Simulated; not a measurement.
`CC(O)(F)[SiH2]F` + `O=CC(F)S` → `F[SiH2]C(F)S` + `CC(O)(F)C=O`  (formal exchange of groups at the Si–C bond)

Isolated molecules relaxed with PBE0-D4/def2-TZVP; ΔE leaves out vibrations. CCSD(T)/CBS adds triple-zeta CCSD(T) − MP2 to the extrapolated MP2 energy (def2 sets, frozen cores). DFT in def2-TZVPP. B3LYP here is the variant with VWN-RPA as its local correlation; programs differ in this. Each species was taken in one conformer, which may not be the lowest.

`CC(O)(F)[SiH2]F`:

Cartesian coordinates in Å:
```
C 1.229 0.270 0.590
C -0.261 0.133 0.407
O -0.814 -0.847 1.202
F -0.834 1.377 0.755
Si -0.848 -0.166 -1.384
F -0.118 -1.475 -1.945
H 1.451 0.484 1.641
H 1.624 1.088 -0.014
H 1.728 -0.657 0.302
H -0.416 -0.809 2.080
H -0.432 0.983 -2.222
H -2.310 -0.380 -1.410
```

`O=CC(F)S`:

Cartesian coordinates in Å:
```
O -1.319 -1.006 -0.665
C -0.756 0.046 -0.668
C 0.554 0.349 0.049
F 0.348 1.566 0.681
S 1.108 -0.934 1.149
H -1.164 0.934 -1.191
H 1.340 0.511 -0.697
H -0.112 -1.465 1.342
```

`F[SiH2]C(F)S`:

Z-matrix (Å, degrees):
```
Si
C 1 1.891
F 1 1.596 2 108.6
H 1 1.480 2 110.6 3 118.6
H 1 1.482 2 108.4 3 -118.3
S 2 1.785 1 112.7 3 65.3
F 2 1.395 1 107.5 3 -170.1
H 2 1.095 1 111.7 3 -52.4
H 6 1.345 2 97.3 1 42.6
```

`CC(O)(F)C=O`:

Cartesian coordinates in Å:
```
C -0.404 0.859 -0.917
C 0.405 0.039 0.048
O 1.190 -0.857 -0.599
F 1.191 0.919 0.808
C -0.432 -0.659 1.124
O -0.286 -1.823 1.369
H -0.985 1.614 -0.386
H 0.278 1.356 -1.608
H -1.074 0.214 -1.486
H 1.260 -1.643 -0.035
H -1.141 -0.019 1.681
```

```tsv
level	ΔE (kJ/mol)	difference from CCSD(T)/CBS
PBE-D4	-28.1	1.4
r2SCAN-D4	-30.6	-1.1
PBE0-D4	-29.6	-0.1
B3LYP-D4	-26.8	2.7
ωB97X-V	-28.2	1.3
ωB97M-V	-28.6	0.9
B2PLYP	-28.3	1.2
PBE	-28.5	1.0
r2SCAN	-30.7	-1.2
PBE0	-29.9	-0.4
B3LYP	-27.4	2.1
HF/def2-TZVPP	-29.6	-0.1
MP2/def2-TZVPP	-29.7	-0.2
SCS-MP2/def2-TZVPP	-28.6	0.9
CCSD/def2-TZVPP	-29.0	0.5
CCSD(T)/def2-TZVPP	-29.2	0.3
HF/def2-QZVPP	-30.0	-0.5
MP2/def2-QZVPP	-30.0	-0.5
SCS-MP2/def2-QZVPP	-28.9	0.6
HF/CBS(def2)	-30.1	-0.6
MP2/CBS(def2)	-29.9	-0.4
CCSD/CBS(def2)	-29.2	0.3
CCSD(T)/CBS	-29.5	0
```

Largest T1 diagnostic among the species: 0.014.

CCSD(T)/CBS has its own doubt, a few kJ/mol and more with outer-core shells, so smaller differences from it don't rank the levels.

Wall-clock times of runs on species here (8 to 12 atoms): PBE-D4/def2-TZVPP single point (4 runs), 2.6 to 3.1 s each; B3LYP-D4/def2-TZVPP single point (4 runs), 4.2 to 5.5 s each; wB97X-V/def2-TZVPP single point (4 runs), 7 to 10 s each; wB97M-V/def2-TZVPP single point (4 runs), 11 to 14 s each; PBE0-D4/def2-TZVP relaxation (4 runs), 29 to 58 s each; CCSD(T)/def2-TZVPP single point (4 runs), 2 to 6.9 min each. They ran on 2 to 4 threads of Arm Neoverse V1 or Arm Neoverse V2. The hosts were shared, and the program was a development build.
